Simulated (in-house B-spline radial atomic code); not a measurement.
# LDA exchange-only excitations of Po⁶⁺

Method: LDA exchange-only. Computed with a B-spline radial code for spherical atoms: linear response of the closed shell [Xe] 4f14 5d10 with the functional's adiabatic kernel; scalar-relativistic (spin-free one-electron X2C), finite nucleus, no spin-orbit coupling, no double excitations, S, P, D and F terms only; shells from n = 3 respond. Only terms of natural parity with L up to 3 were computed.

Spin-orbit coupling is strong here, so these LS terms don't match observed levels.

Command:
```bash
python run_td.py task.json out
```
Settings (radii: box in bohr, nucleus in fm):
```
Z                        84
electrons                78
configuration            [Xe] 4f14 5d10
hamiltonian              x2c
method                   lda,
box_radius               14.35
rms_radius               5.5628
intervals                69
```

Time taken, with all properties: 3.5 s on 1 thread of Intel(R) Xeon(R) Platinum 8375C CPU @ 2.90GHz (Ice Lake), with other jobs on the host.

The lowest states, in the order of their Tamm-Dancoff energies; the method's threshold (minus the highest occupied level) is 99.43 eV. Labels give the largest channel, * marks a mixed state, and oscillator strengths are full-response dipole values. Semilocal kernels can invert the small singlet-triplet splittings of Rydberg terms. Energies in eV:

```json
{"state": "5d → 6s 3D", "full response": "22.231", "Tamm-Dancoff": "22.254", "oscillator strength": "-"}
{"state": "5d → 6s 1D", "full response": "23.492", "Tamm-Dancoff": "23.535", "oscillator strength": "-"}
{"state": "5d → 6p 3P", "full response": "38.28", "Tamm-Dancoff": "38.31", "oscillator strength": "-"}
{"state": "5d → 6p 3F", "full response": "38.66", "Tamm-Dancoff": "38.67", "oscillator strength": "-"}
{"state": "5d → 6p 1F", "full response": "39.32", "Tamm-Dancoff": "39.33", "oscillator strength": "-"}
{"state": "5d → 6p 1P", "full response": "40.44", "Tamm-Dancoff": "40.54", "oscillator strength": "1.16"}
{"state": "5d → 5f 3P", "full response": "56.56", "Tamm-Dancoff": "56.61", "oscillator strength": "-"}
{"state": "5d → 6d 3S", "full response": "?", "Tamm-Dancoff": "?", "oscillator strength": "-"}
{"state": "5d → 5f 3F", "full response": "57.53", "Tamm-Dancoff": "57.55", "oscillator strength": "-"}
{"state": "5d → 6d 3D", "full response": "58.21", "Tamm-Dancoff": "58.22", "oscillator strength": "-"}
{"state": "5d → 6d 1D", "full response": "58.73", "Tamm-Dancoff": "58.75", "oscillator strength": "-"}
{"state": "5d → 5f 1F", "full response": "59.02", "Tamm-Dancoff": "59.05", "oscillator strength": "-"}
{"state": "5d → 7s 3D", "full response": "61.68", "Tamm-Dancoff": "61.69", "oscillator strength": "-"}
{"state": "5d → 7s 1D", "full response": "61.92", "Tamm-Dancoff": "61.92", "oscillator strength": "-"}
{"state": "5d → 6d 1S", "full response": "62.05", "Tamm-Dancoff": "62.44", "oscillator strength": "-"}
{"state": "5d → 5f 1P", "full response": "64.53", "Tamm-Dancoff": "65.20", "oscillator strength": "4.9"}
{"state": "5d → 7p 3P", "full response": "67.71", "Tamm-Dancoff": "67.71", "oscillator strength": "-"}
{"state": "5d → 7p 3F", "full response": "67.80", "Tamm-Dancoff": "67.80", "oscillator strength": "-"}
{"state": "5d → 7p 1F", "full response": "67.97", "Tamm-Dancoff": "67.97", "oscillator strength": "-"}
{"state": "5d → 7p 1P", "full response": "68.40", "Tamm-Dancoff": "68.49", "oscillator strength": "0.762"}
{"state": "5d → 6f 3P", "full response": "?", "Tamm-Dancoff": "?", "oscillator strength": "-"}
{"state": "5d → 7d 3S", "full response": "75.26", "Tamm-Dancoff": "75.27", "oscillator strength": "-"}
```

Question: Where does 5d → 6d 3S lie?

Answer: At 57.21 eV in full response, 57.24 eV in Tamm-Dancoff.

Question: Where does 5d → 6f 3P lie?

Answer: At 75.08 eV in full response, 75.09 eV in Tamm-Dancoff.

Question: How large is the singlet-triplet splitting of 5d → 6s (D terms) in Tamm-Dancoff?

Answer: 1.28 eV, from the unrounded values.

Question: What polarisabilities and dispersion coefficient does the method give?

Answer: Dipole 2.324 bohr³, quadrupole 4.823 bohr⁵, C6 10.33 hartree·bohr⁶ for two such species.
